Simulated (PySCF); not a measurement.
C₄H₁₂Ge, charge -1, doublet, at the geometry of the source list (a state made from the parent by changing its charge; the spin is typed, not shown lowest) (in this run its highest filled SCF level lies above zero, so its values depend strongly on the basis, on diffuse functions most of all). Base run: PySCF with DF-BLYP/6-31G**.

Input for PySCF:
```python
from pyscf import gto, scf, dft

mol = gto.Mole()
mol.atom = '''
    Ge    1.857200    0.923200   -0.020100
    C     0.555500   -0.113300    1.045800
    C    -0.777900   -0.439000    0.373200
    C    -0.599600   -1.506800   -0.700600
    C    -1.403400    0.815200   -0.224700
    H     3.172100    0.948200    0.693700
    H     2.126000    0.368600   -1.384400
    H     1.447800    2.349300   -0.201800
    H     0.366600    0.460600    1.957000
    H     1.036100   -1.042300    1.361000
    H    -1.456300   -0.835600    1.140900
    H     0.122000   -1.172000   -1.443600
    H    -1.544100   -1.706300   -1.201100
    H    -0.239000   -2.436500   -0.263900
    H    -0.827800    1.135400   -1.094300
    H    -1.407900    1.623900    0.503500
    H    -2.427300    0.627400   -0.540600
'''
mol.basis = '6-31g**'
mol.charge = -1
mol.spin = 1
mol.verbose = 3
mol.build()

mf = dft.UKS(mol)
mf.xc = 'blyp'
mf = mf.density_fit(auxbasis='def2-universal-jkfit')
mf.kernel()
```

Variants of this job, named by their change:

```json
[
 {"change": "base", "ΔE vs base (eV)": "0.00", "<S^2>": "0.751", "SCF cycles": "12", "outcome": "converged"},
 {"change": "reference = restricted open-shell", "ΔE vs base (eV)": "0.01", "<S^2>": "0.750", "SCF cycles": "12", "outcome": "converged"},
 {"change": "charge = 1; multiplicity = 2", "ΔE vs base (eV)": "…", "<S^2>": "0.751", "SCF cycles": "15", "outcome": "converged"},
 {"change": "charge = 0; multiplicity = 1", "ΔE vs base (eV)": "-2.94", "<S^2>": "0.000", "SCF cycles": "10", "outcome": "converged"},
 {"change": "charge = 0; multiplicity = 3", "ΔE vs base (eV)": "4.33", "<S^2>": "2.002", "SCF cycles": "15", "outcome": "converged"},
 {"change": "charge = -2; multiplicity = 1", "ΔE vs base (eV)": "-", "<S^2>": "-", "SCF cycles": "16", "outcome": "not converged"},
 {"change": "charge = -1; multiplicity = 6", "ΔE vs base (eV)": "-", "<S^2>": "-", "SCF cycles": "50", "outcome": "not converged"},
 {"change": "charge = -1; multiplicity = 4; reference = restricted open-shell", "ΔE vs base (eV)": "7.32", "<S^2>": "3.750", "SCF cycles": "19", "outcome": "converged"},
 {"change": "charge = 0; multiplicity = 3; reference = restricted open-shell", "ΔE vs base (eV)": "-", "<S^2>": "-", "SCF cycles": "24", "outcome": "not converged"},
 {"change": "charge = -1; multiplicity = 4", "ΔE vs base (eV)": "7.30", "<S^2>": "3.752", "SCF cycles": "15", "outcome": "converged"}
]
```

Task: What belongs in the gaps?

Result: 
- charge = 1; multiplicity = 2, ΔE vs base (eV): 6.66

Open shells are given as the SCF converged; they aren't shown to be the lowest states, and a large step between rows can be another state.

All states are at the same geometry, so the differences are vertical. Another spin state of an ion may lie lower. Anions depend strongly on diffuse functions, and one that lies above the neutral species isn't bound at this level. A row whose <S^2> is well above S(S+1) is a mixture of spin states.
